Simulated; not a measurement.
Results of a calculation; reference values are marked as such.
No22+, 80 electrons, occupied as [Hg] (the NIST ground configuration).

Level of theory: Dirac Kohn-Sham, BLYP, spin-unpolarised, spherical densities, finite nucleus; Fermi nuclear charge, rms radius 5.9 fm (estimated from 0.836 A^(1/3) + 0.57 fm) (a radial shooting solver on a logarithmic mesh with Libxc functionals).

Energy parts (Ry):
total: -73192.7125
kinetic: 95713.6768
electron-nucleus: -191397.3516
Hartree: 23615.7568
exchange-correlation: -1124.7944

Orbitals (lengths in bohr, moments of r in powers of bohr):
orbital  occ.  eigenvalue (Ry)      <r>
1s1/2       2        -11025.99  0.01162
2s1/2       2        -2176.897  0.04785
2p1/2       2        -2111.805  0.03804
2p3/2       4        -1635.058  0.04974
3s1/2       2        -596.2570   0.1253
3p1/2       2        -565.5985   0.1168
3p3/2       4        -452.7697   0.1377
3d3/2       4        -404.5846   0.1180
3d5/2       6        -383.2615   0.1239
4s1/2       2        -188.7878   0.2695
4p1/2       2        -174.3655   0.2659
4p3/2       4        -143.2687   0.3050
4d3/2       4        -120.5566   0.2978
4d5/2       6        -115.0829   0.3088
4f5/2       6        -85.25908   0.2895
4f7/2       8        -83.70691   0.2947
5s1/2       2        -72.11463   0.5347
5p1/2       2        -65.93347   0.5462
5p3/2       4        -57.09417   0.6156
5d3/2       4        -47.75979   0.6484
5d5/2       6        -46.31619   0.6677
6s1/2       2        -36.06176   0.9692

The highest occupied level is 6s1/2 at -490.65 eV. For comparison, the ionisation energy in NIST's Atomic Spectra Database is 496 eV (theoretical). In exact Kohn-Sham theory the highest level is minus the ionisation energy, but local and semilocal functionals leave it too shallow, through self-interaction and a potential that decays too fast; potentials with the right tail come closer. Summed over all electrons, <r^2> = 13.54 bohr^2, which gives a Langevin (diamagnetic) susceptibility term of -10.7 x 10^-6 cm^3/mol.

The run behind this took 0.16 s (wall time) on one thread (processor not recorded).
